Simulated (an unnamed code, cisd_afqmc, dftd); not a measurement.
System: C₅H₄O₂, charge 0, singlet. C5H4O2 (SMILES c1oc(cc1)C=O).
B3LYP-D3(BJ)/def2-TZVP minimum from the unnamed code:
```
C
C 1 1.3674
O 1 1.3729 2 109.51
C 3 1.3484 1 107.03 2 0.00
C 4 1.3635 3 110.74 1 0.00
H 4 1.0761 3 116.21 1 -180.00
H 2 1.0764 1 125.26 3 -180.00
H 5 1.0766 4 126.33 6 0.00
C 1 1.4507 2 133.43 7 0.00
O 9 1.2114 1 123.88 2 0.00
H 9 1.1072 10 121.84 1 -180.00
```

Quantity: atomisation energy (electronic, to ground-state atoms), in kcal/mol. UHF or UKS for unpaired electrons; spin-orbit terms are left out. Cores are frozen in correlated methods. Rows without X2C or -DK are non-relativistic. AFQMC is phaseless with a CISD trial state; ± is one standard error, without the phaseless bias. Outlying blocks are dropped, and bars are widened where a walk drifts. Over all cases where full CI ran beside it in this data, AFQMC minus full CI had a median of +0.1 mEh and passed +0.4 mEh in a tenth of the cases. CBS(X,Y): correlation extrapolated as X^-3, Hartree-Fock from the larger set. A bracket is a step between two methods taken in the basis named. Functionals run without relativity, which enters their misses. Double hybrids freeze cores in their MP2 part. '+ core + X2C': CCSD(T) terms for core correlation (cc-pwCVTZ) and scalar relativity (cc-pVTZ-DK). For partners of very few electrons the exact lower level stands in for a higher one. The restricted determinant of C5H4O2 (O=Cc1ccco1, singlet) is unstable towards broken spin symmetry in at least one set run.

```json
[
 {"level": "r2SCAN-D3(BJ)/def2-TZVPD", "program": "unnamed code + dftd3", "atomisation energy (kcal/mol)": "1270.2"},
 {"level": "r2SCAN/def2-TZVPD", "program": "unnamed code", "atomisation energy (kcal/mol)": "1268.6"},
 {"level": "B3LYP-D4/def2-TZVPD", "program": "unnamed code + dftd4", "atomisation energy (kcal/mol)": "1258.2"},
 {"level": "B3LYP/def2-TZVPD", "program": "unnamed code", "atomisation energy (kcal/mol)": "1248.7"},
 {"level": "wB97X-V/def2-TZVPD", "program": "unnamed code", "atomisation energy (kcal/mol)": "1258.2"},
 {"level": "B2GP-PLYP-D3(BJ)/def2-TZVPD", "program": "unnamed code + dftd3", "atomisation energy (kcal/mol)": "1246.8"},
 {"level": "B2GP-PLYP-D4/def2-TZVPD", "program": "unnamed code + dftd4", "atomisation energy (kcal/mol)": "1245.9"},
 {"level": "MP2/cc-pVDZ", "program": "unnamed code", "atomisation energy (kcal/mol)": "1200.8"},
 {"level": "CCSD/cc-pVTZ", "program": "unnamed code", "atomisation energy (kcal/mol)": "1189.5"},
 {"level": "CCSD(T)/CBS(cc-pVTZ,cc-pVQZ)", "program": "unnamed code", "atomisation energy (kcal/mol)": "1253.4"},
 {"level": "CCSD(T)/CBS(cc-pVTZ,cc-pVQZ) + core + X2C", "program": "unnamed code", "atomisation energy (kcal/mol)": "1258.5"},
 {"level": "AFQMC/CISD/cc-pVTZ", "program": "cisd_afqmc", "atomisation energy (kcal/mol)": "1220.0 ± 0.5"},
 {"level": "CCSD(T)/CBS(cc-pVTZ,cc-pVQZ) + [AFQMC/CISD - CCSD(T)]/cc-pVTZ + core + X2C", "program": "unnamed code + cisd_afqmc", "atomisation energy (kcal/mol)": "1259.1 ± 0.5"}
]
```
